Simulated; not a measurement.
H₄O₂SiZn, SMILES `O[SiH2][O][ZnH]`. Total charge 0; spin multiplicity 1.

```xyz
8

O    -1.276    0.213   -0.434
Si    0.263    0.832   -0.460
O     1.158   -0.196    0.396
Zn    0.597   -1.688    1.200
H    -1.973    0.682   -0.893
H     0.267    2.193    0.144
H     0.740    0.929   -1.868
H     0.223   -2.966    1.915
```

Q: What are the harmonic wavenumbers in cm⁻¹ at PBE0-D4/def2-TZVP (finite differences of forces, unscaled)? (An estimate is asked.)

A: the program gave: 42, 63, 121, 344, 476, 478, 562, 703, 710, 792, 847, 958, 1003, 1038, 1998, 2190, 2204, 3926.

Q: Is this a minimum?

A: Yes, all 18 modes are real.

Q: Give the ideal-gas thermochemistry at 298.15 K and 1 bar (rigid rotor, harmonic oscillator; point group Cs, symmetry number 1).

A: Zero-point energy 110.4 kJ/mol; H(298) − E = 130.5 kJ/mol; entropy 352.6 J/(mol·K), of which translation 169.5, rotation 111.9, vibration 71.2; G(298) − E = 25.3 kJ/mol. Modes under 100 cm⁻¹ are hindered rotations or soft bends, so the harmonic entropy is rough.

Q: Rotational constants (cm⁻¹)?

A: 0.3236, 0.06475, 0.055.

Wall-clock times of runs on this molecule (8 atoms): PBE0-D4/def2-TZVP relaxation, 27 s; PBE0-D4/def2-TZVP vibrational analysis, 45 s. They ran on 4 threads of Intel Xeon 6975P-C. The hosts were shared, and the program was a development build.
